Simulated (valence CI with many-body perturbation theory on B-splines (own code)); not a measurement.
## Rg8+: E2, M1 decay

Calculated by configuration interaction combined with many-body perturbation theory (CI+MBPT): three valence electrons over a frozen Dirac-Fock core [Rn] 5f14, a basis of 9 s, 9 p, 10 d, 8 f, 5 g, 3 h, 1 i functions for each j, with the one-electron correlation potential Σ1 (screened to all orders), the two-electron term Σ2, the three-electron term Σ3, Breit, model QED; selected single and double excitations, second order for the rest, scaled by the run's own slope (own B-spline code, finite nucleus).

No measured levels were compared; by estimate terms of the open shell hold to 2 to 4 % of their energy, and close levels can change places; different configurations can be misplaced against each other by 1,000 to 8,000 cm⁻¹. Core correlation moves these levels by up to 16000 cm⁻¹, and in measured spectra 5 to 20 % of such shifts remained as error; rates that hang on mixing are uncertain with them. The list stops below the first excitations out of the core. The start configuration was taken from a lighter ion of the sequence.

Lines 1 to 50 of 119 in falling wavelength, among levels below 295860 cm⁻¹, chosen from the decays that carry over 1 % of a level's rate. Wavelengths and rates use the calculated energies, so an error of 2000 cm⁻¹ moves a line at 10910 Å by 22 % and its rate by three times that or more. Electric multipoles are in the length gauge, E1 and E2 with the static RPA response of the core. S is in atomic units (e²a₀⁴ for E2 and M2, e²a₀⁶ for E3), for M1 in squared Bohr magnetons. Weak lines are less certain than strong ones. Lines between different terms over intervals too small for the method are left out, as are lines whose strength nearly cancels.

Levels are named by their leading jj configuration (3d3/2^4 stands for four electrons in 3d with j = 3/2), which in mixed levels can hold well under half, so a name can repeat and another be missing. Letters in brackets count levels of one name in rising energy.

```tsv
λ vac (Å)	Upper	Lower	Type	A (s⁻¹)	S (a.u.)
11330	(6d3/2^2 6d5/2) J=7/2	(6d3/2^2 6d5/2) J=5/2 [a]	M1	1.19e+01	5.13e+00
10910	(6d3/2 6d5/2^2) J=11/2	(6d3/2 6d5/2^2) J=9/2	M1	4.11e+00	2.37e+00
9909	(6d3/2 6d5/2^2) J=5/2 [b]	(6d3/2 6d5/2^2) J=3/2 [a]	M1	7.72e+00	1.67e+00
7412	(6d3/2 6d5/2^2) J=5/2 [a]	(6d3/2 6d5/2^2) J=7/2 [a]	M1	8.81e+00	7.98e-01
5430	(6d5/2^3) J=3/2	(6d3/2 6d5/2^2) J=3/2 [b]	M1	2.56e+01	6.08e-01
5107	(6d3/2^2 6d5/2) J=5/2 [b]	(6d3/2^2 6d5/2) J=7/2	M1	7.64e+00	2.26e-01
4974	(6d3/2 6d5/2^2) J=7/2 [b]	(6d3/2 6d5/2^2) J=7/2 [a]	M1	1.72e+01	6.28e-01
4853	(6d3/2 6d5/2 7s) J=3/2 [a]	(6d3/2^2 7s) J=1/2	M1	1.20e+02	2.04e+00
4767	(6d3/2 6d5/2^2) J=5/2 [a]	(6d3/2^2 6d5/2) J=5/2 [b]	M1	9.09e+01	2.19e+00
4388	(6d3/2^2 6d5/2) J=5/2 [b]	(6d3/2^2 6d5/2) J=3/2	M1	5.94e+01	1.12e+00
3999	(6d3/2 6d5/2^2) J=5/2 [b]	(6d3/2^2 6d5/2) J=5/2 [b]	M1	1.40e+02	2.00e+00
3950	(6d3/2 6d5/2^2) J=3/2 [b]	(6d3/2 6d5/2^2) J=1/2	M1	7.60e+01	6.94e-01
3883	(6d5/2^3) J=9/2	(6d3/2 6d5/2^2) J=11/2	M1	3.98e+01	8.63e-01
3836	(6d3/2 6d5/2^2) J=3/2 [b]	(6d3/2 6d5/2^2) J=3/2 [a]	M1	1.09e+02	9.15e-01
3731	(6d5/2^3) J=5/2	(6d3/2 6d5/2^2) J=3/2 [b]	M1	6.25e+01	7.22e-01
3720	(6d3/2 6d5/2 7s) J=7/2 [a]	(6d3/2^2 7s) J=5/2	M1	5.06e+02	7.73e+00
3708	(6d3/2^2 6d5/2) J=5/2 [a]	(6d3/2^3) J=3/2	M1	5.32e+02	6.04e+00
3695	(6d3/2 6d5/2^2) J=7/2 [a]	(6d3/2^2 6d5/2) J=7/2	M1	2.04e+02	3.05e+00
3625	(6d3/2 6d5/2^2) J=7/2 [b]	(6d3/2^2 6d5/2) J=5/2 [b]	M1	3.29e+01	4.64e-01
3520	(6d3/2^2 6d5/2) J=5/2 [b]	(6d3/2^2 6d5/2) J=5/2 [a]	M1	1.34e+01	1.30e-01
3401	(6d3/2 6d5/2^2) J=9/2	(6d3/2^2 6d5/2) J=9/2	M1	3.86e+02	5.64e+00
3243	(6d3/2 6d5/2^2) J=9/2	(6d3/2^2 6d5/2) J=7/2	M1	2.54e+02	3.21e+00
3069	(6d3/2^2 6d5/2) J=3/2	(6d3/2^3) J=3/2	M1	4.41e+02	1.89e+00
2981	(6d3/2 6d5/2^2) J=3/2 [a]	(6d3/2^2 6d5/2) J=1/2	M1	1.47e+02	5.79e-01
2916	(6d3/2 6d5/2^2) J=1/2	(6d3/2^2 6d5/2) J=1/2	M1	7.95e+02	1.46e+00
2908	(6d5/2^3) J=3/2	(6d3/2 6d5/2^2) J=5/2 [b]	M1	4.23e+01	1.54e-01
2863	(6d5/2^3) J=9/2	(6d3/2 6d5/2^2) J=9/2	M1	5.72e+02	4.98e+00
2794	(6d3/2^2 6d5/2) J=7/2	(6d3/2^3) J=3/2	E2	8.67e-01	1.05e+00
2786	(6d3/2 6d5/2^2) J=7/2 [a]	(6d3/2^2 6d5/2) J=5/2 [a]	M1	9.26e+02	5.94e+00
2722	(6d3/2^2 6d5/2) J=1/2	(6d3/2^3) J=3/2	M1	1.62e+02	2.43e-01
2722	(6d3/2^2 6d5/2) J=1/2	(6d3/2^3) J=3/2	E2	6.96e+00	1.86e+00
2652	(6d3/2 6d5/2^2) J=3/2 [a]	(6d3/2^2 6d5/2) J=3/2	M1	8.75e+02	2.42e+00
2603	(6d5/2^3) J=3/2	(6d3/2 6d5/2^2) J=5/2 [a]	M1	4.68e+02	1.22e+00
2601	(6d3/2 6d5/2^2) J=1/2	(6d3/2^2 6d5/2) J=3/2	M1	4.87e+01	6.35e-02
2593	(6d3/2 6d5/2^2) J=11/2	(6d3/2^2 6d5/2) J=9/2	M1	2.86e+02	2.22e+00
2590	(6d3/2 6d5/2 7s) J=5/2 [a]	(6d3/2^2 7s) J=3/2	M1	5.29e+02	2.04e+00
2585	(6d5/2^3) J=9/2	(6d3/2 6d5/2^2) J=7/2 [a]	M1	8.18e+02	5.24e+00
2488	(6d5/2^3) J=5/2	(6d3/2 6d5/2^2) J=7/2 [b]	M1	2.07e+02	7.10e-01
2466	(6d3/2 6d5/2^2) J=5/2 [a]	(6d3/2^2 6d5/2) J=7/2	M1	3.44e+01	1.15e-01
2440	(6d3/2 6d5/2^2) J=3/2 [b]	(6d3/2^2 6d5/2) J=5/2 [b]	M1	4.58e+02	9.88e-01
2415	(6d3/2^2 7s) J=3/2	(6d3/2 6d5/2^2) J=3/2 [a]	M1	4.50e+01	9.39e-02
2337	(6d5/2^3) J=5/2	(6d3/2 6d5/2^2) J=5/2 [b]	M1	3.53e+02	1.00e+00
2317	(6d3/2 6d5/2 7s) J=3/2 [a]	(6d3/2^2 7s) J=3/2	M1	1.29e+02	2.38e-01
2308	(6d3/2 6d5/2^2) J=3/2 [a]	(6d3/2^2 6d5/2) J=5/2 [a]	M1	4.09e+02	7.46e-01
2286	(6d5/2^3) J=3/2	(6d3/2 6d5/2^2) J=1/2	M1	2.75e+02	4.88e-01
2285	(6d3/2 6d5/2^2) J=5/2 [a]	(6d3/2^2 6d5/2) J=3/2	M1	4.62e+02	1.23e+00
2248	(6d5/2^3) J=3/2	(6d3/2 6d5/2^2) J=3/2 [a]	M1	4.11e+02	6.93e-01
2243	(6d3/2 6d5/2^2) J=5/2 [b]	(6d3/2^2 6d5/2) J=7/2	M1	2.44e+02	6.12e-01
2186	(6d3/2 6d5/2^2) J=7/2 [b]	(6d3/2^2 6d5/2) J=9/2	M1	1.43e+02	4.43e-01
2186	(6d3/2 6d5/2^2) J=7/2 [b]	(6d3/2^2 6d5/2) J=9/2	E2	1.04e+01	3.70e+00
```

The calculation behind this needed 2.9 min (wall time) on one thread of Intel Xeon at 2.3 GHz. The host was shared with other jobs, which can slow a run.
